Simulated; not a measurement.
Values are calculated unless marked as measured or tabulated.
The nitrogen ion N5+, 2 electrons, occupied as [He]. Level of theory: scalar-relativistic Kohn-Sham, LDA (Slater exchange, Perdew-Wang correlation), spin-unpolarised, spherical densities, finite nucleus; Fermi nuclear charge, rms radius 2.5582 fm (a radial shooting solver on a logarithmic mesh with Libxc functionals).

Radial electron density D(r) = 4 pi r^2 rho(r):

r (bohr),D(r) (e/bohr)
0.009067,0.1801
0.009744,0.2060
0.01056,0.2390
0.01143,0.2769
0.01229,0.3160
0.01331,0.3655
0.01431,0.4162
0.0155,0.4802
0.01665,0.5456
0.01804,0.6279
0.01954,0.7214
0.021,0.8162
0.02275,0.9346
0.02445,1.054
0.02649,1.202
0.02869,1.368
0.03083,1.533
0.0334,1.735
0.0359,1.935
0.03889,2.178
0.04212,2.443
0.04527,2.701
0.04904,3.008
0.0527,3.301
0.05709,3.646
0.06135,3.969
0.06646,4.340
0.072,4.719
0.07737,5.061
0.08382,5.435
0.09007,5.761
0.09758,6.101
0.1057,6.408
0.1136,6.646
0.1231,6.859
0.1322,6.994
0.1433,7.073
0.154,7.073
0.1668,6.987
0.1807,6.809
0.1942,6.569
0.2103,6.217
0.226,5.831
0.2448,5.337
0.2652,4.789
0.285,4.265
0.3088,3.670
0.3318,3.138
0.3595,2.572
0.3894,2.048
0.4185,1.625
0.4533,1.217
0.4872,0.9099
0.5278,0.6349
0.5672,0.4431
0.6144,0.2847
0.6656,0.1742
0.7153,0.1071
0.7748,0.05908
0.8327,0.03284
0.902,0.01606

D(r) has 1 maximum, at r = 0.148 bohr.

The calculation behind this needed 0.03 s (wall time) on one thread (processor not recorded).
